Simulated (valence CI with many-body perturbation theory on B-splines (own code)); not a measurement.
The numbers below are computed, except where a source is named.
## Basis-set convergence for Ds⁶⁺

Level of theory: relativistic CI+MBPT: four valence electrons over a frozen Dirac-Fock core [Rn] 5f14, radial functions for each j: 7 s, 7 p, 8 d, 6 f, 4 g, 1 h, with the one-electron correlation potential Σ1 (screened to all orders), the two-electron term Σ2, the three-electron term Σ3, Breit, model QED; selected single and double excitations, second order for the rest, scaled by the run's own slope (own B-spline code, finite nucleus).

No measured levels were compared; by estimate terms of the open shell hold to 2 to 4 % of their energy, and close levels can change places; different configurations can be misplaced against each other by 1,000 to 8,000 cm⁻¹. Only levels of the ground parity were solved; by the run's estimate the other parity begins above the list, which can be wrong where configurations are misplaced. The start configuration was taken from a lighter ion of the sequence.

The reference run has the lowest level (6d3/2^4) J=0 and an ionisation energy of 83.7601 eV. Its largest variational space holds 20000 state functions.

Levels are named by their leading jj configuration (3d3/2^4 stands for four electrons in 3d with j = 3/2), which in mixed levels can hold well under half, so a name can repeat and another be missing. Letters in brackets count levels of one name in rising energy.

Changed runs:
A. basis 6 s, 6 p, 5 d, 5 f, 1 g
B. basis 5 s, 5 p, 4 d, 4 f

Excitation energies of the reference run in cm⁻¹, and shifts in cm⁻¹:

| Level | Reference | A | B |
| --- | --- | --- | --- |
| (6d3/2^3 6d5/2) J=1 | 19847 | -174 | -323 |
| (6d3/2^3 6d5/2) J=2 | 29566 | -137 | +25 |
| (6d3/2^3 6d5/2) J=4 | 31574 | +44 | +672 |
| (6d3/2^3 6d5/2) J=3 | 33610 | -57 | +376 |
| (6d3/2^2 6d5/2^2) J=0 | 48075 | -173 | -271 |
| (6d3/2^2 6d5/2^2) J=2 [a] | 49979 | -71 | +443 |
| (6d3/2^2 6d5/2^2) J=4 [a] | 51048 | -119 | +306 |
| (6d3/2^2 6d5/2^2) J=3 [a] | 52426 | -103 | +482 |
| (6d3/2^2 6d5/2^2) J=1 | 55765 | -125 | +184 |
| (6d3/2^2 6d5/2^2) J=5 | 56934 | +8.6 | +1022 |
| (6d3/2^2 6d5/2^2) J=6 | 60224 | +91 | +1382 |
| (6d3/2^2 6d5/2^2) J=2 [b] | 60910 | -54 | +669 |
| Ionisation energy (eV) | 83.7601 | -0.0655 | -0.1227 |

Cost: 3 timed runs behind this took 81 s to 2.1 min of wall time each, on one thread of Arm Neoverse V1. The hosts were shared with other jobs.
